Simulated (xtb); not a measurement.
The aim was a calculation of H8Al2N2, singlet, geometry from GFN2-xTB (such geometries of metal compounds can be far from the true shape) with GFN2-xTB (xtb).

Input for xtb:
```
$ xtb mol.xyz --gfn 2 --chrg 0 --uhf 0 --alpb bnezene --json

# file mol.xyz
12

Al     1.39949262    -0.05426452    -0.08274767
Al    -1.40111395     0.05296653    -0.04945354
N      0.05337804     1.37265643     0.06906683
H      0.07660763     2.17480882    -0.56043430
H      0.07974619     1.76790285     1.01410143
H      2.23319363    -0.07263054     1.22511740
H      2.02818604    -0.09276494    -1.49292128
N     -0.05133783    -1.37102310     0.09728935
H     -0.08980404    -2.18537348    -0.51558383
H     -0.05442858    -1.74763430     1.05026356
H     -2.20249696     0.09720542     1.27784972
H     -2.06420809     0.06392672    -1.44427014
```

The log (banner, timings and long lists left out):

```
   ID    Z sym.   atoms
    1   13 Al     1, 2
    2    7 N      3, 8
    3    1 H      4-7, 9-12

           -------------------------------------------------
          |                Calculation Setup                |
           -------------------------------------------------

########################################################################
[ERROR] Program stopped due to fatal error
-2- Could not setup defaults
-1- solv_model_loadInternalParam: solvent: 'bnezene' is not parametrized
########################################################################
```

**Question.** Why isn't this the intended calculation, and what should change?

**Answer.** The solvent name is misspelt. The program stops before any SCF cycle: `-1- solv_model_loadInternalParam: solvent: 'bnezene' is not parametrized`. Mend: a solvent from the ALPB list, or none as in the mended run.
```diff
-$ xtb mol.xyz --gfn 2 --chrg 0 --uhf 0 --alpb bnezene --json
+$ xtb mol.xyz --gfn 2 --chrg 0 --uhf 0 --json
```
The mended run converges to -12.16382 Eh.
